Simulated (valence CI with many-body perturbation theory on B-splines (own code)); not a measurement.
**Bh94+: calculated level list**

Level of theory: relativistic CI+MBPT: three valence electrons over a frozen Dirac-Fock core [Ne], a basis of 11 s, 11 p, 10 d, 8 f, 5 g, 2 h functions for each j, with the one-electron correlation potential Σ1, the two-electron term Σ2, the three-electron term Σ3, Breit, model QED; selected CI, second order for the rest, scaled by the run's own slope (own B-spline code, finite nucleus).

No measured spectrum was set against this ion. As an estimate, large intervals hold to a few tenths of a per cent, small ones and those within an open d or f shell to about a per cent.

Levels 91 to 135 of 174, with energies above the lowest level, (3s^2 3p1/2) J=1/2. "Leading %" is the weight of the configuration and term that name the level; weights of strongly mixed levels are sums over their largest components and can fall short. In the jj column 3d3/2^4 stands for four electrons in 3d with j = 3/2. Lifetimes count E1, E2, E3, M1 and M2 decay at the calculated energies, and are blank where another channel may lead or the interval is too uncertain; long ones can be off by a factor of two.

```
No.  Configuration  Term     J  E (eV)  Leading %  Lifetime  Second component                 Leading jj
 91          3p²3d    ²D   3/2  7987.3         30   4.35 fs     27 % 3p²3d ⁴P      3p3/2^2 3d3/2 (100 %)
 92          3p²3d    ²F   5/2  7999.0         29   4.44 fs     28 % 3p²3d ⁴D      3p3/2^2 3d3/2 (100 %)
 93          3p²3d    ²F   7/2  7999.7         40   4.54 fs     29 % 3p²3d ²G      3p3/2^2 3d3/2 (100 %)
 94          3p²3d    ⁴P   1/2  8001.0         52   4.34 fs     22 % 3p²3d ²P      3p3/2^2 3d3/2 (100 %)
 95          3p²3d    ²D   3/2  8034.5         71   4.49 fs     14 % 3p²3d ⁴D      3p3/2^2 3d3/2 (100 %)
 96          3s²4p   ²P°   1/2  8071.6         99   7.07 fs                            3s^2 4p1/2 (99 %)
 97         3s3p4s   ⁴P°   1/2  8199.5         84   2.45 fs   15 % 3s3p4s ²P°         3s 3p1/2 4s (99 %)
 98         3s3p4s   ⁴P°   3/2  8223.2         57   2.27 fs   43 % 3s3p4s ²P°        3s 3p1/2 4s (100 %)
 99         3s3p4s   ²P°   1/2  8245.0         95   2.56 fs    5 % 3s3p4s ⁴P°        3s 3p1/2 4s (100 %)
100          3p3d²   ⁴F°   3/2  8322.5         29   4.77 fs    28 % 3p3d² ⁴D°      3p3/2 3d3/2^2 (100 %)
101         3s3p4p    ⁴D   1/2  8325.0         71   3.76 fs    20 % 3s3p4p ²P     3s 3p1/2 4p1/2 (100 %)
102          3p3d²   ²G°   7/2  8332.9         35   4.99 fs    28 % 3p3d² ²F°      3p3/2 3d3/2^2 (100 %)
103          3p3d²   ⁴F°   5/2  8333.3         31   4.88 fs    20 % 3p3d² ²F°      3p3/2 3d3/2^2 (100 %)
104          3p3d²   ⁴D°   1/2  8335.1         69   4.75 fs    26 % 3p3d² ²P°      3p3/2 3d3/2^2 (100 %)
105         3s3p4p    ⁴D   3/2  8348.9         38   2.35 fs    36 % 3s3p4p ²D     3s 3p1/2 4p1/2 (100 %)
106          3p3d²   ²P°   3/2  8378.6         40   4.80 fs    18 % 3p3d² ⁴P°      3p3/2 3d3/2^2 (100 %)
107         3s3p4p    ⁴P   1/2  8379.0         44   3.43 fs    31 % 3s3p4p ²S     3s 3p1/2 4p1/2 (100 %)
108          3p²3d    ²F   7/2  8412.4         50   6.12 fs     40 % 3p²3d ⁴D      3p3/2^2 3d5/2 (100 %)
109          3p²3d    ⁴F   9/2  8412.9         66   6.22 fs     34 % 3p²3d ²G      3p3/2^2 3d5/2 (100 %)
110          3p²3d    ²P   1/2  8433.6         64   5.94 fs     22 % 3p²3d ²S      3p3/2^2 3d5/2 (100 %)
111          3p²3d    ²D   5/2  8462.7         73   6.10 fs     18 % 3p²3d ⁴D      3p3/2^2 3d5/2 (100 %)
112          3p²3d    ²P   3/2  8475.4         46   5.90 fs     24 % 3p²3d ²D      3p3/2^2 3d5/2 (100 %)
113          3p²3d    ²D   5/2  8481.2         52   5.97 fs     23 % 3p²3d ⁴P       3p3/2^2 3d5/2 (99 %)
114          3p²4s    ⁴P   1/2  8560.6         45   2.69 fs     32 % 3p²4s ²S          3p1/2^2 4s (99 %)
115          3p²4p   ²P°   1/2  8679.9         47   1.71 fs    37 % 3p²4p ⁴D°       3p1/2^2 4p1/2 (99 %)
116            3d³    ²D   3/2  8685.8         44   5.25 fs       36 % 3d³ ⁴F            3d3/2^3 (100 %)
117          3p3d²   ⁴G°   9/2  8739.2         61   7.14 fs    21 % 3p3d² ²G°  3p3/2 3d3/2 3d5/2 (100 %)
118          3p3d²   ⁴F°   7/2  8748.9         33   6.94 fs    24 % 3p3d² ⁴D°  3p3/2 3d3/2 3d5/2 (100 %)
119          3p3d²   ²H°  11/2  8766.1         75   7.51 fs    25 % 3p3d² ⁴G°  3p3/2 3d3/2 3d5/2 (100 %)
120          3p3d²   ⁴P°   5/2  8769.7         34   6.85 fs    25 % 3p3d² ⁴D°  3p3/2 3d3/2 3d5/2 (100 %)
121          3p3d²   ⁴D°   3/2  8770.4         45   6.76 fs    38 % 3p3d² ²D°  3p3/2 3d3/2 3d5/2 (100 %)
122          3p3d²   ⁴D°   5/2  8771.2         51   6.87 fs    17 % 3p3d² ⁴P°  3p3/2 3d3/2 3d5/2 (100 %)
123          3p3d²   ²S°   1/2  8771.3         41   6.70 fs    25 % 3p3d² ⁴P°  3p3/2 3d3/2 3d5/2 (100 %)
124          3p3d²   ²G°   7/2  8778.3         42   7.07 fs    20 % 3p3d² ⁴D°  3p3/2 3d3/2 3d5/2 (100 %)
125          3p3d²   ²G°   7/2  8797.3         38   6.92 fs    24 % 3p3d² ⁴F°   3p3/2 3d3/2 3d5/2 (99 %)
126          3p3d²   ²D°   5/2  8798.7         46   6.80 fs    20 % 3p3d² ⁴D°  3p3/2 3d3/2 3d5/2 (100 %)
127          3p3d²   ²G°   9/2  8804.1         70   7.13 fs    18 % 3p3d² ²H°  3p3/2 3d3/2 3d5/2 (100 %)
128          3p3d²   ²P°   3/2  8805.9         34   6.67 fs    30 % 3p3d² ⁴S°  3p3/2 3d3/2 3d5/2 (100 %)
129          3p3d²   ²D°   3/2  8821.1         54   6.82 fs    17 % 3p3d² ⁴P°  3p3/2 3d3/2 3d5/2 (100 %)
130          3p3d²   ²F°   5/2  8828.6         72   6.82 fs    18 % 3p3d² ²D°  3p3/2 3d3/2 3d5/2 (100 %)
131          3p3d²   ²P°   1/2  8835.6         73   6.78 fs    13 % 3p3d² ⁴D°  3p3/2 3d3/2 3d5/2 (100 %)
132          3s²4p   ²P°   3/2  9015.5         99   12.4 fs                            3s^2 4p3/2 (99 %)
133            3d³    ⁴F   5/2  9113.9         77   7.80 fs       21 % 3d³ ²D      3d3/2^2 3d5/2 (100 %)
134            3d³    ⁴P   3/2  9124.3         38   7.71 fs       35 % 3d³ ⁴F      3d3/2^2 3d5/2 (100 %)
135            3d³    ²H   9/2  9124.7         51   8.20 fs       40 % 3d³ ²G      3d3/2^2 3d5/2 (100 %)
```

Where two levels of one J and parity lie close, their mixing, g and order are uncertain.

The run behind this took 82 s of wall time on one thread of Arm Neoverse V1. The host was shared, so the time is rough.
